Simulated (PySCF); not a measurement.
Caution: the highest occupied level lies above zero, a sign of self-interaction error and of too few diffuse functions.

Cartesian coordinates (Å):
```xyz
3

B     -0.0012     0.3474     0.0000
H     -1.0905    -0.1775     0.0000
H      1.0917    -0.1700     0.0000
```
Charge -1, spin multiplicity 3.

Problem. What total energy and highest occupied spin orbital does PBE0-D3(BJ)/def2-TZVPD (PySCF) give?

Solution. 
total energy: -25.9026 Ha
highest occupied spin orbital: 1.92 eV
